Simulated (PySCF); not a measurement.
Magnetic shielding above rings: a mixed set.

NICS is the negative of the GIAO shielding at a point without a nucleus: at the ring centre (0) and 1 Å above and below it (1); zz is the component along the ring normal. Level: GIAO PBE0/pcSseg-1 (PySCF, non-relativistic, gas phase) on the GFN2-xTB geometries, one conformer each. Atom numbers follow the mapped SMILES.

Question: Order these rings by mean NICS(1)zz, lowest (most negative) first (ppm).
A. ring C4–C5–C6 in `[F:1][CH:2]([F:3])[C@@H:4]1[CH2:5][C@@H:6]1[SiH2:7][SiH3:8]`
B. ring C5–C6–C7–C8–C9–C10 in `[F:1][c:2]1[cH:3][pH:4][c:5]2[cH:6][cH:7][cH:8][cH:9][c:10]12`
C. ring C5–C6–N7–N8–N9 in `[CH3:1][O:2][C:3](=[O:4])[c:5]1[cH:6][n:7][nH:8][n:9]1`
D. ring C5–C6–P7–C8–O10 in `[CH3:1][O:2][C:3](=[O:4])[c:5]1[cH:6][p:7][c:8]([CH3:9])[o:10]1`
E. ring C3–N4–C5–N7–O8 in `[H]/[N:1]=[CH:2]/[c:3]1[n:4][c:5]([F:6])[n:7][o:8]1`

Answer: C (-33.8), B (-28.6), E (-24.9), D (-23.6), A (-22.4).

| SMILES | ring | NICS(0) | NICS(1) | NICS(1)zz | HOMA | rms pucker (Å) | ring atoms with four or more neighbours |
| --- | --- | --- | --- | --- | --- | --- | --- |
| COC(=O)c1cn[nH]n1 | 5-membered ring with 3 N; formal bonds all aromatic | -14.0 | -13.5 | -33.8 | 0.96 | 0.00 | 0 |
| Fc1c[pH]c2ccccc12 | 6-membered carbocycle; formal bonds all aromatic | -8.6 | -11.4 | -28.6 | 0.98 | 0.00 | 0 |
| [H]/N=C/c1nc(F)no1 | 5-membered ring with 2 N and O; formal bonds all aromatic | -11.1 | -10.0 | -24.9 | 0.71 | 0.00 | 0 |
| COC(=O)c1cpc(C)o1 | 5-membered ring with O and P; formal bonds all aromatic | -10.4 | -10.6 | -23.6 | 0.54 | 0.00 | 0 |
| FC(F)[C@@H]1C[C@@H]1[SiH2][SiH3] | 3-membered carbocycle; formal bonds all single | -44.2 | -8.5 | -22.4 | – | 0.00 | 3 |

NICS(0) gives another order. The isotropic NICS(1) gives another order. Over the 4 rings with a HOMA value its correlation coefficient with NICS(1)zz is -0.85. HOMA uses Krygowski's 1993 parameters; it is left out where a ring has a four-coordinate atom, a triple bond, no multiple bond or a kind of bond without parameters. NICS(1) and NICS(1)zz are means over the two faces.

Run times: 5 timed runs behind this (PBE0/pcSseg-1 NMR shielding; inputs of 10 to 18 atoms) took 12 to 47 s of wall time each (median 19 s), on one thread of AMD EPYC 9R45 or Arm Neoverse V1 (where recorded). Some hosts were shared with other jobs, which can slow a run.
